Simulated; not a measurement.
Reactions of ClF₂GeH, SMILES `[F][GeH]([F])[Cl]`.

Computed with an electronic-structure code on PBE0-D4/def2-TZVP structures; ΔE is electronic, products minus reactants. CCSD(T)/CBS adds triple-zeta CCSD(T) − MP2 to the extrapolated MP2 energy (def2 sets, frozen cores). This one scheme is used for every species. Functionals use def2-TZVPP. For Br, Ge outer-core shells are correlated without core-valence functions, which leaves a few kJ/mol of doubt a bond. Scalar relativity is left out up to krypton. One conformer a species, not always the lowest.

```tsv
reaction	PBE-D4 (kJ/mol)	r2SCAN-D4 (kJ/mol)	CCSD(T)/CBS(def2) (kJ/mol)
`[F][GeH]([F])[Cl]` + `CNC(F)(F)F` → `C[NH][GeH]([F])[F]` + `FC(F)(F)Cl`	106	114	108
`[F][GeH]([F])[Cl]` + `C=N` → `C=[N][GeH]([F])[Cl]` + H–F	46	53	43
`[F][GeH]([F])[Cl]` + `COB(O)S` → `C[O][GeH]([F])[F]` + `OB(S)Cl`	64	67	64
`[F][GeH]([F])[Cl]` + `C[CH2][Al]([F])[Br]` → `[F][GeH]([Cl])[Br]` + `C[CH2][Al]([F])[F]`	-36	-32	-35
```

Largest T1 diagnostic: 0.012, for `C=[N][GeH]([F])[Cl]`.

Wall-clock times of runs on species here: PBE0-D4/def2-TZVP vibrational analysis (12 runs), 1.2 s to 3.4 min each. They ran on 2 to 4 threads of various Arm Neoverse and Intel Xeon processors (where recorded). Some shared hosts; development build.
